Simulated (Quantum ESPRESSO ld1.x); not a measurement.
Results of a calculation; reference values are marked as such.
Species: Rn IV. Configuration: [Hg] 6p3.

Code: ld1.x of Quantum ESPRESSO 7.5. Model: scalar-relativistic Kohn-Sham, LDA (Slater exchange, Perdew-Zunger correlation), spin-polarised, spherical densities, point nucleus; open shells are filled with parallel spins first.

Energy parts (Ry):
part                       energy
total                  -47084.262
kinetic                 54024.681
electron-nucleus      -118004.589
Hartree                 17708.503
exchange-correlation     -812.857

Orbitals (lengths in bohr, moments of r in powers of bohr; r(max) is where P^2 peaks; r(90%) holds 90 % of the orbital's charge):
\begin{tabular}{lrrrr}
orbital & occ. & eigenvalue (Ry) & r(90%) & r(max) \\ \hline
1s up & 1 & -7247.65 & 0.0277 & 0.0091 \\
1s down & 1 & -7247.64 & 0.0277 & 0.0091 \\
2s up & 1 & -1321.76 & 0.0985 & 0.054 \\
2s down & 1 & -1321.76 & 0.0985 & 0.054 \\
2p up & 3 & -1121.11 & 0.0948 & 0.045 \\
2p down & 3 & -1121.10 & 0.0948 & 0.045 \\
3s up & 1 & -325.890 & 0.240 & 0.150 \\
3s down & 1 & -325.886 & 0.240 & 0.150 \\
3p up & 3 & -269.186 & 0.248 & 0.152 \\
3p down & 3 & -269.182 & 0.248 & 0.152 \\
3d up & 5 & -214.897 & 0.233 & 0.124 \\
3d down & 5 & -214.893 & 0.233 & 0.124 \\
4s up & 1 & -79.3993 & 0.511 & 0.337 \\
4s down & 1 & -79.3929 & 0.511 & 0.337 \\
4p up & 3 & -60.8374 & 0.552 & 0.357 \\
4p down & 3 & -60.8305 & 0.552 & 0.357 \\
4d up & 5 & -40.4785 & 0.592 & 0.363 \\
4d down & 5 & -40.4709 & 0.592 & 0.363 \\
4f up & 7 & -18.2721 & 0.639 & 0.319 \\
4f down & 7 & -18.2641 & 0.639 & 0.319 \\
5s up & 1 & -17.1471 & 1.09 & 0.716 \\
5s down & 1 & -17.1301 & 1.09 & 0.722 \\
5p up & 3 & -11.7051 & 1.25 & 0.801 \\
5p down & 3 & -11.6857 & 1.24 & 0.801 \\
5d up & 5 & -5.70851 & 1.58 & 0.932 \\
5d down & 5 & -5.67125 & 1.57 & 0.932 \\
6s up & 1 & -3.82719 & 2.52 & 1.62 \\
6s down & 1 & -3.69242 & 2.51 & 1.61 \\
6p up & 3 & -2.62500 & 3.07 & 1.95 \\
6p down & 0 & -2.47258 & 3.10 & 1.93 \\
6d up & 0 & -1.40775 & 4.34 & 2.70 \\
7s up & 0 & -1.37331 & 5.21 & 3.55 \\
7s down & 0 & -1.30777 & 5.37 & 3.63 \\
6d down & 0 & -1.29129 & 4.55 & 2.77 \\
5f up & 0 & -1.14404 & 3.82 & 1.81 \\
5f down & 0 & -1.02552 & 4.04 & 1.74 \\
7p up & 0 & -1.01990 & 6.33 & 4.30 \\
7p down & 0 & -0.98050 & 6.53 & 4.44 \\
\end{tabular}

The highest occupied level is 6p up at -35.715 eV. Summed over all electrons, <r^2> = 48.40 bohr^2, which gives a Langevin (diamagnetic) susceptibility term of -38.3 x 10^-6 cm^3/mol. For comparison, the ionisation energy in NIST's Atomic Spectra Database is 37 eV (theoretical). In exact Kohn-Sham theory the highest level is minus the ionisation energy, but local and semilocal functionals leave it too shallow, through self-interaction and a potential that decays too fast; potentials with the right tail come closer. Spin moment in Bohr magnetons: 3. The density falls to 0.001 e/bohr^3 at r = 3.76 bohr.

Beside tabulated values, note that scalar-relativistic runs lack spin-orbit coupling.

The calculation behind this took 1.9 s of wall time on one thread (processor not recorded).
